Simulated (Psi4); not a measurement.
Input for Psi4:
```
memory 2 GB

molecule mol {
-1 1
C     1.173794   -0.298885   -0.030648
C    -0.000619    0.690498   -0.119470
N    -1.281756   -0.073605    0.018756
H     2.131807    0.237138    0.010824
H     1.167587   -1.007128    0.848546
H     1.205745   -0.944680   -0.924685
H     0.048015    1.289231    0.846587
H    -1.253289   -0.753268    0.806942
H    -1.366625   -0.655738   -0.818802
}

set {
  basis 3-21g
  reference rhf
}

energy('mp2')
print_variables()
```

### Question
Estimate the number of basis functions that MP2/3-21G (Psi4) returns for this input.

### Answer
39

### Question
Predict the nuclear repulsion energy from MP2/3-21G.

### Answer
74.8244 Eh

### Question
Give the MP2 correlation energy at the level MP2/3-21G.

### Answer
-0.2952 Eh

### Question
Predict the total energy from MP2/3-21G.

### Answer
-133.0745 Eh

A gas-phase anion may not be bound at this level; its values then depend on the basis.
